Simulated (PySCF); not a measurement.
## Bond length, frequency and bond energy of AcP by level of theory

State: singlet, about 0.1 electrons in the 5f shell (Mulliken). Set-up: PySCF, spin-free X2C with a Gaussian nucleus, basis sets Ac ANO-RCC-VDZP, P ANO-RCC-VDZP. De refers to Ac (6d1 7s2) + P in their high-spin ground configurations, without counterpoise correction. A positive dipole means Ac(−)P(+). Levels whose curve was spin-contaminated or gave no clean fit are not listed.

```csv
Level,Re (Å),ωe (cm⁻¹),De (eV),μ (D)
RHF,2.533,407,n/a,-9.56
RHF-CCSD,2.567,379,2.01,n/a
RHF-CCSD(T),2.588,369,2.43,n/a
PBE,2.550,385,3.32,-6.60
PBEsol,2.536,392,3.61,-6.53
BLYP,2.586,365,3.03,-6.37
r²SCAN,2.531,400,3.05,-7.18
PBE0,2.521,406,2.94,-7.48
ωB97X,2.501,417,2.51,-8.46
```

The bond length runs from 2.501 Å (ωB97X) to 2.588 Å (RHF-CCSD(T)). De spans 2.01 eV (RHF-CCSD, coupled cluster) to 3.61 eV (PBEsol, GGA).

Correlated steps freeze 39 core orbitals. Correlated levels converge slowly with the basis: in double zeta they bind strong bonds too weakly, by up to about 1 eV, and carry superposition errors of some tenths. Spin–orbit coupling is left out, which matters for elements this heavy, above all for dissociation energies. Where the molecule has an RHF reference, its open-shell atoms are computed with UHF. The CCSD T1 diagnostic is raised, a sign that a single reference may not be enough here.

The whole job (state search and all levels along the bond) took about 27 min on 2 threads of Arm Neoverse V1 (shared host), peak memory 3.1 GiB.
